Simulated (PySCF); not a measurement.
Calculation: B3LYP-D3(BJ)/def2-TZVP in PySCF. All species are isolated molecules in the gas phase. One relaxed conformer stands for a flexible species; it need not be the lowest. B3LYP has the VWN-RPA correlation part, as in Gaussian. Excitations are Tamm–Dancoff values on a coarser integration grid. The basis has no diffuse functions, so Rydberg states are missing or too high.

Reference species (SMILES): `N[SiH]=C=[SiH2]` (neutral, multiplicity 1).

```json
{
 "LUMO": "-1.46 eV",
 "S1 oscillator strength": "0.000",
 "T1 excitation (TDA)": "2.64 eV"
}
```

Changed species: `[H]/N=[SiH]\C=[SiH2]` (N–Si–C–Si torsion 180°).

Predict the effect on the LUMO, S1 oscillator strength and T1 excitation (TDA).

the LUMO falls by 1.10 eV, to -2.56 eV; the S1 oscillator strength hardly moves; the T1 excitation (TDA) drops by 0.23 eV, to 2.41 eV.
